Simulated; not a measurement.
`N[SiH2]C(N)[SiH3]` and `NC(F)[SiH3]` differ in one atom or group.

PBE0-D4/def2-TZVP geometries, multiplicity 1. Each molecule was computed in one conformer, which needn't be the lowest.

```tsv
property	`N[SiH2]C(N)[SiH3]`
HOMO energy (PBE0/def2-TZVPP) / eV	-6.59
size of the dipole moment (PBE/def2-TZVPP) / D	1.55
LUMO energy (PBE0/def2-TZVPP) / eV	0.32
HOMO–LUMO gap (ωB97M-V/def2-TZVPP) / eV	10.74
size of the dipole moment (ωB97M-V/def2-TZVPP) / D	1.46
HOMO energy (ωB97M-V/def2-TZVPP) / eV	-8.87
```

Question: What does the change do to each property? (Estimate.)

Answer: The calculation gave: 
```csv
property,`NC(F)[SiH3]`,shift
HOMO energy (PBE0/def2-TZVPP) / eV,-7.99,-1.40
size of the dipole moment (PBE/def2-TZVPP) / D,1.28,-0.27
LUMO energy (PBE0/def2-TZVPP) / eV,0.54,0.22
HOMO–LUMO gap (ωB97M-V/def2-TZVPP) / eV,12.48,1.74
size of the dipole moment (ωB97M-V/def2-TZVPP) / D,1.24,-0.22
HOMO energy (ωB97M-V/def2-TZVPP) / eV,-10.38,-1.51
```

With PBE0 the HOMO falls by 1.40 eV and the LUMO rises by 0.22 eV, so the gap widens by about 1.62 eV. PBE moves the HOMO by -1.22 eV and ωB97M-V by -1.51 eV. Dipoles are sizes alone; their direction can turn.

Positive LUMOs are unbound, so they and the gaps depend on the basis.

Wall-clock times of runs on species here (10 to 15 atoms): PBE0-D4/def2-TZVPP single point (2 runs), 4.2 to 8.5 s each on 2 threads, plus one NVIDIA H100 GPU for one of the runs; PBE0-D4/def2-TZVP vibrational analysis, 2.5 min on 2 threads. They ran on AMD EPYC 7R13 or Arm Neoverse V1. The hosts and some GPUs were shared, so the times are rough. The program was a development build.
